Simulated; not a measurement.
Results of a calculation; reference values are marked as such.
No III, configuration [Rn] 5f14 (the NIST ground configuration).

Code: a radial shooting solver on a logarithmic mesh with Libxc functionals. Model: Dirac Kohn-Sham, PBE, spin-unpolarised, spherical densities, finite nucleus; Fermi nuclear charge, rms radius 5.9 fm (estimated from 0.836 A^(1/3) + 0.57 fm).

Energy parts (eV):
| part | energy |
|---|---|
| total | -1000263.01 |
| kinetic | 1306394.74 |
| electron-nucleus | -2657090.45 |
| Hartree | 366296.35 |
| exchange-correlation | -15863.65 |

Orbitals (lengths in bohr, moments of r in powers of bohr; <r^-3> diverges for s and p1/2; r(90%) holds 90 % of the orbital's charge):
orbital  occ.  eigenvalue (eV)       <r^4>  r(90%)  <r^-3>
1s1/2       2        -149482.6   1.109e-07  0.0218       -
2s1/2       2        -29090.22  0.00001418  0.0764       -
2p1/2       2        -28204.28   7.781e-06  0.0654       -
2p3/2       4        -21718.22  0.00001798  0.0810   51770
3s1/2       2        -7583.122   0.0005041   0.186       -
3p1/2       2        -7165.653   0.0004171   0.178       -
3p3/2       4        -5631.420   0.0007648   0.207   13450
3d3/2       4        -4975.366   0.0004708   0.184    2419
3d5/2       6        -4685.323   0.0005551   0.191    1739
4s1/2       2        -2050.032    0.009740   0.387       -
4p1/2       2        -1853.444    0.009625   0.387       -
4p3/2       4        -1433.282     0.01640   0.441    3757
4d3/2       4        -1123.717     0.01622   0.442   648.4
4d5/2       6        -1050.019     0.01863   0.457   451.6
4f5/2       6        -642.0818     0.01689   0.448   118.3
4f7/2       8        -621.3677     0.01803   0.455   109.0
5s1/2       2        -484.1302      0.1558   0.770       -
5p1/2       2        -401.6579      0.1780   0.797       -
5p3/2       4        -291.0877      0.3087   0.915   980.8
5d3/2       4        -170.5698      0.4678    1.02   146.0
5d5/2       6        -154.3549      0.5497    1.06   99.44
6s1/2       2         -78.3865       3.887    1.72       -
6p1/2       2         -53.7358       6.287    1.95       -
6p3/2       4         -37.1464       13.96    2.38   133.3
5f5/2       6         -22.0196       3.825    1.66   14.16
5f7/2       8         -19.6774       4.732    1.74   12.50

The highest occupied level is 5f7/2 at -19.677 eV. The electron density at the nucleus is 1.449e+07 e/bohr^3. The density falls to 0.001 e/bohr^3 at r = 3.46 bohr. For comparison, the ionisation energy in NIST's Atomic Spectra Database is 25.8 eV (semi-empirical). In exact Kohn-Sham theory the highest level is minus the ionisation energy, but local and semilocal functionals leave it too shallow, through self-interaction and a potential that decays too fast; potentials with the right tail come closer.

Cost: the calculation behind this took 0.18 s on one thread (processor not recorded).
